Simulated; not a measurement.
Program: an electronic-structure code.

Input:

```yaml
crystal:
  periodic: [false, false, false]
  atoms:
    - { symbol: O, position_ang: [-0.460744, 1.469211, -1.072059] }
    - { symbol: Sn, position_ang: [-0.003748, 0.30475, 0.506955] }
    - { symbol: O, position_ang: [1.822089, -0.47858, 0.173761] }
    - { symbol: O, position_ang: [-1.318975, -1.220698, 0.538946] }
    - { symbol: H, position_ang: [-1.107573, 1.018879, -1.646815] }
    - { symbol: H, position_ang: [-0.045246, 1.193903, 1.968015] }
    - { symbol: H, position_ang: [2.099388, -0.306043, -0.745427] }
    - { symbol: H, position_ang: [-0.893089, -2.038622, 0.220825] }
basis:
  gaussian: { orbitals: def2-SVPD }
hamiltonian:
  xc: pbe
neb:
  order_check: false
  images: 9
  f_tol: 0.03
  max_iterations: 8
  initial_path: linear
  final_atoms:
    - { symbol: O, position_ang: [-0.61662985, 1.31374364, -0.83000415] }
    - { symbol: Sn, position_ang: [-0.3856951, -0.07701586, 1.26480112] }
    - { symbol: O, position_ang: [1.44880152, 0.2464548, 0.29352124] }
    - { symbol: O, position_ang: [-0.50584711, -1.88981285, 0.30303755] }
    - { symbol: H, position_ang: [-0.70558099, 2.28085265, -0.75721847] }
    - { symbol: H, position_ang: [0.36925093, 1.10491233, -0.77621642] }
    - { symbol: H, position_ang: [1.76419602, -0.5973145, -0.08409793] }
    - { symbol: H, position_ang: [-1.27639342, -2.4390202, 0.53037806] }
  optimiser: quickmin
```

Command:

```bash
$ dft run input.yaml --threads 2 --pin off --max-ram 3072MiB --backend cpu --events-out ev --progress --plain --runs-dir out
```

Problem. What does the program answer?

Solution. The program refused the input.

```
Error: YAML parse error: error: line 31 column 14: unknown variant `quickmin`, expected one of quadratic_models, fire, lbfgs
  --> <input>:31:14
   |
29 |     - { symbol: H, position_ang: [1.76419602, -0.5973145, -0.08409793] }
30 |     - { symbol: H, position_ang: [-1.27639342, -2.4390202, 0.53037806] }
31 |   optimiser: quickmin
   |              ^ unknown variant `quickmin`, expected one of quadratic_models, fire, lbfgs
```

The PBE/def2-SVPD path search behind this (8 atoms in its input) lasted 0.02 s of wall time on 2 threads of Arm Neoverse V1. The host was shared, and the program was a development build.
